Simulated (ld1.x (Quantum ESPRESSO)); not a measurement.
# Pseudopotential generation for Zr (Z = 40): TM, LDA (PZ), fully relativistic.

ld1.x (Quantum ESPRESSO) 7.5 was run on this input:

```
&input
   title='Zr', zed=40., rel=2, dft='PZ', iswitch=3,
   config='[Kr] 4d2 5s2 5p0', rel_dist='average',
   nld=5, rlderiv=2.40, eminld=-6.0, emaxld=5.0, deld=0.02
 /
 &inputp
   pseudotype=2, tm=.true., lloc=0,
   nlcc=.true., rcore=0.75,
   file_pseudopw='Zr.UPF', file_wfcaegen='ae.wfc', file_wfcncgen='nc.wfc', file_beta='beta', file_chi='chi'
 /
3
4P  2  1   6.00   0.00  2.20  2.20  0.0
4D  3  2   2.00   0.00  1.65  1.65  0.0
4S  1  0   2.00   0.00  1.45  1.45  0.0
 &test
   configts(1)='4s2 4p6 4d2 5s2 5p0'
 /
```

Command:

```bash
ld1.x < Zr.in > Zr.out
```

Resulting log (shortened: banner, matrices, multipoles, cross overlaps and the repeated all-electron block are left out):

```
Program LD1 v.7.5
     --------------------------- All-electron run ----------------------------

     Zr
     dirac relativistic calculation

     atomic number is 40.00
     dft =PZ   lsd =0 sic =0 latt =0  beta=0.20 tr2=1.0E-14
     Exchange-correlation= PZ
                           (   1   1   0   0   0   0   0)
     mesh =1225 r(mesh) = 100.59681 a.u. xmin = -7.00 dx = 0.01250
     1 Ry =  13.60569312 eV, c = 137.03599908

     n l j   nl                  e(Ry)          e(Ha)          e(eV)
     Spin orbit split results
     1 0 0.5 1S 1( 2.00)     -1307.6336      -653.8168    -17791.2621
     2 0 0.5 2S 1( 2.00)      -181.1946       -90.5973     -2465.2782
     2 1 0.5 2P 1( 2.00)      -165.9912       -82.9956     -2258.4247
     2 1 1.5 2P 1( 4.00)      -159.6919       -79.8459     -2172.7186
     3 0 0.5 3S 1( 2.00)       -29.6504       -14.8252      -403.4147
     3 1 0.5 3P 1( 2.00)       -23.9881       -11.9940      -326.3741
     3 1 1.5 3P 1( 4.00)       -22.9836       -11.4918      -312.7081
     4 0 0.5 4S 1( 2.00)        -4.0048        -2.0024       -54.4877
     4 1 0.5 4P 1( 2.00)        -2.4783        -1.2391       -33.7187
     4 1 1.5 4P 1( 4.00)        -2.3456        -1.1728       -31.9138
     3 2 1.5 3D 1( 4.00)       -12.9599        -6.4800      -176.3286
     3 2 2.5 3D 1( 6.00)       -12.7762        -6.3881      -173.8297
     4 2 1.5 4D 1( 0.80)        -0.2804        -0.1402        -3.8154
     4 2 2.5 4D 1( 1.20)        -0.2709        -0.1354        -3.6858
     5 0 0.5 5S 1( 2.00)        -0.3377        -0.1689        -4.5948
     5 1 0.5 5P 1( 0.00)        -0.1193        -0.0596        -1.6227
     5 1 1.5 5P 1( 0.00)        -0.1115        -0.0558        -1.5172
     Averaged results
     1 0     1S 1( 2.00)     -1307.6336      -653.8168    -17791.2621
     2 0     2S 1( 2.00)      -181.1946       -90.5973     -2465.2782
     2 1     2P 1( 6.00)      -161.7916       -80.8958     -2201.2873
     3 0     3S 1( 2.00)       -29.6504       -14.8252      -403.4147
     3 1     3P 1( 6.00)       -23.3184       -11.6592      -317.2634
     4 0     4S 1( 2.00)        -4.0048        -2.0024       -54.4877
     4 1     4P 1( 6.00)        -2.3898        -1.1949       -32.5154
     3 2     3D 1(10.00)       -12.8497        -6.4249      -174.8292
     4 2     4D 1( 2.00)        -0.2747        -0.1374        -3.7376
     5 0     5S 1( 2.00)        -0.3377        -0.1689        -4.5948
     5 1     5P 1( 0.00)        -0.1141        -0.0570        -1.5523

     final scf error:  6.3E-15 reached in  39 iterations

     Etot =   -7190.041403 Ry,   -3595.020702 Ha,  -97825.496873 eV

     Ekin =    7428.157648 Ry,    3714.078824 Ha,  101065.233433 eV
     Encl =  -17360.037618 Ry,   -8680.018809 Ha, -236195.344432 eV
     Eh   =    2962.011889 Ry,    1481.005945 Ha,   40300.224791 eV
     Exc  =    -220.173323 Ry,    -110.086661 Ha,   -2995.610665 eV

     normalization and overlap integrals

     s(1S/1S) =  1.000000  <r> =   0.0371  <r2> =    0.0019  r(max) =   0.0241
     s(2S/2S) =  1.000000  <r> =   0.1625  <r2> =    0.0312  r(max) =   0.1368
     s(2P/2P) =  1.000000  <r> =   0.1387  <r2> =    0.0236  r(max) =   0.1066
     s(2P/2P) =  1.000000  <r> =   0.1431  <r2> =    0.0250  r(max) =   0.1107
     s(3S/3S) =  1.000000  <r> =   0.4592  <r2> =    0.2420  r(max) =   0.4111
     s(3P/3P) =  1.000000  <r> =   0.4555  <r2> =    0.2422  r(max) =   0.3960
     s(3P/3P) =  1.000000  <r> =   0.4661  <r2> =    0.2533  r(max) =   0.4060
     s(4S/4S) =  1.000000  <r> =   1.2118  <r2> =    1.6679  r(max) =   1.0764
     s(4P/4P) =  1.000000  <r> =   1.3475  <r2> =    2.0880  r(max) =   1.1602
     s(4P/4P) =  1.000000  <r> =   1.3796  <r2> =    2.1893  r(max) =   1.1896
     s(3D/3D) =  1.000000  <r> =   0.4507  <r2> =    0.2460  r(max) =   0.3451
     s(3D/3D) =  1.000000  <r> =   0.4543  <r2> =    0.2498  r(max) =   0.3495
     s(4D/4D) =  1.000000  <r> =   2.2799  <r2> =    6.5047  r(max) =   1.6058
     s(4D/4D) =  1.000000  <r> =   2.3087  <r2> =    6.6770  r(max) =   1.6260
     s(5S/5S) =  1.000000  <r> =   3.6942  <r2> =   15.5917  r(max) =   3.1147
     s(5P/5P) =  1.000000  <r> =   4.9805  <r2> =   28.7733  r(max) =   4.0496
     s(5P/5P) =  1.000000  <r> =   5.1082  <r2> =   30.2670  r(max) =   4.1521

     ------------------------ End of All-electron run ------------------------

     --------------------- Generating NC pseudopotential ---------------------

      Generating local pot.: lloc=0, matching radius rcloc =   1.4500

      Computing core charge for nlcc:

       r > 0.76 : true rho core
       r < 0.76 : rho core = a sin(br)/r    a=  26.61  b=   3.53

      Integrated core pseudo-charge :   9.38

     Fully relativistic calculation: |psi|^2

     Wfc 4P LC norm =  0.99980517 SC norm =  0.00019462 missing  0.00000021

     Wfc 4P LC norm =  0.99981292 SC norm =  0.00018620 missing  0.00000088

     Wfc 4D LC norm =  0.99992185 SC norm =  0.00007804 missing  0.00000011

     Wfc 4D LC norm =  0.99992352 SC norm =  0.00007026 missing  0.00000622

      Wfc   4P  rcut= 2.195  Using Troullier-Martins method

      Wfc   4P  rcut= 2.195  Using Troullier-Martins method

      Wfc   4D  rcut= 1.667  Using Troullier-Martins method

      Wfc   4D  rcut= 1.667  Using Troullier-Martins method

     ------------------- End of pseudopotential generation -------------------

     Computing logarithmic derivative in   2.41063
     Computing logarithmic derivative in   2.41063
     Computing the partial wave expansion
       no projector for channel:   0
     R is outside the sphere for l=    1 j= 0.50
     R is outside the sphere for l=    1 j= 1.50
     R is outside the sphere for l=    2 j= 1.50
     R is outside the sphere for l=    2 j= 2.50

     ---------------------- Testing the pseudopotential ----------------------

     Zr
     dirac relativistic calculation

     atomic number is 40.00   valence charge is 12.00
     dft =PZ   lsd =0 sic =0 latt =0  beta=0.20 tr2=1.0E-14
     mesh =1225 r(mesh) = 100.59681 xmin = -7.00 dx = 0.01250

     n l  j  nl             e AE (Ry)       e PS (Ry)    De AE-PS (Ry)
     1 0 0.5 4S   1( 2.00)       -4.00477       -4.00480        0.00002
     2 1 0.5 4P   1( 2.00)       -2.47828       -2.47828       -0.00000
     2 1 1.5 4P   1( 4.00)       -2.34562       -2.34562        0.00000
     3 2 1.5 4D   1( 0.80)       -0.28043       -0.28040       -0.00003
     3 2 2.5 4D   1( 1.20)       -0.27090       -0.27090        0.00001
     2 0 0.5 5S   1( 2.00)       -0.33771       -0.34728        0.00957  !
     3 1 0.5 5P   1( 0.00)       -0.11926       -0.12407        0.00480
     3 1 1.5 5P   1( 0.00)       -0.11151       -0.12639        0.01488  !

     eps = 2.7E-15  iter = 20

     Etot =   -7190.041403 Ry,   -3595.020702 Ha,  -97825.496873 eV
     Etotps =  -112.456893 Ry,     -56.228446 Ha,   -1530.053973 eV

     Ekin =      28.305649 Ry,      14.152825 Ha,     385.117976 eV
     Encl =    -181.768986 Ry,     -90.884493 Ha,   -2473.093045 eV
     Ehrt =      74.214200 Ry,      37.107100 Ha,    1009.735627 eV
     Ecxc =     -31.260627 Ry,     -15.630313 Ha,    -425.322492 eV
     (Ecc =     -17.228596 Ry,      -8.614298 Ha,    -234.406985 eV)
     Epseu=      -1.947129 Ry,      -0.973564 Ha,     -26.492039 eV

     ---------------------- End of pseudopotential test ----------------------
```

ld1.x takes every shell without a wave as core, so the model core holds the 5s electrons as well and exchange and correlation see them twice. This cancels in the reference configuration, but the file is broken for other ones, and its errors say nothing about a proper core correction.

Generation and configuration tests took about 1.8 s on one core of a shared server CPU.
